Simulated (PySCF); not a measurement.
The calculation used delta-SCF UKS SCAN, pcX-2 on the ionised atom, pcseg-1 elsewhere, spin-free X2C (PySCF). Geometries: PBE0-D3(BJ)/def2-SVP; isolated species, one conformer each. Values against the vacuum level. The 2p values aren't plain energy differences: one relaxed spin-free 2p hole is combined with a matrix within the shell (ground-state 2p orbital-energy differences and spin–orbit coupling). 2p3/2, the mean of its two sublevels, lies a third of the splitting below the shell's mean and 2p1/2 two thirds above it; the statistical areas are 2:1.

**Question.** Order these sites by rising C 1s binding energy.
A. C3 in `[NH2:1][CH:2]1[CH2:3][CH2:4]1`
B. C4 in `[CH3:1]/[CH:2]=[N:3]\[CH3:4]`
C. Carbon in `[SiH3]N[SiH]1C[SiH2]C1`
D. Carbon in `COB(OC)[SiH2][SiH3]`

**Answer.** C (289.35 eV), A (290.63 eV), B (291.33 eV), D (292.18 eV).

From the lowest up, the atoms are bonded to: 2 H and 2 Si (289.35); 2 C and 2 H (290.63); N and 3 H (291.33); O and 3 H (292.18).

**Question.** Order these sites by rising Si 1s binding energy.
A. Si7 in `[CH3:1][O:2][B:3]([O:4][CH3:5])[SiH2:6][SiH3:7]`
B. Silicon in `C#C[SiH2]Cl`
C. Si1 in `[SiH3:1][NH:2][SiH:3]1[CH2:4][SiH2:5][CH2:6]1`

**Answer.** A (1845.81 eV), C (1846.87 eV), B (1848.22 eV).

The highest is bonded to Cl, C and 2 H, the lowest to 3 H and Si; the range is 2.41 eV.

**Question.** Rank by computed Si 2p3/2 binding energy, lowest first.
A. Si6 in `[CH3:1][O:2][B:3]([O:4][CH3:5])[SiH2:6][SiH3:7]`
B. Si3 in `[SiH3:1][NH:2][SiH:3]1[CH2:4][SiH2:5][CH2:6]1`
C. Silicon in `Cl[SiH2]C#C`

**Answer.** A (105.79 eV), B (106.55 eV), C (108.27 eV).

The highest is bonded to Cl, C and 2 H, the lowest to 2 H, B and Si; the range is 2.48 eV.

Run times: 5 timed runs behind this (inputs of 7 to 18 atoms) took 14 s to 2.8 min of wall time each (median 35 s), on one thread of Arm Neoverse N1 or Arm Neoverse V1 (where recorded). Some hosts were shared with other jobs.
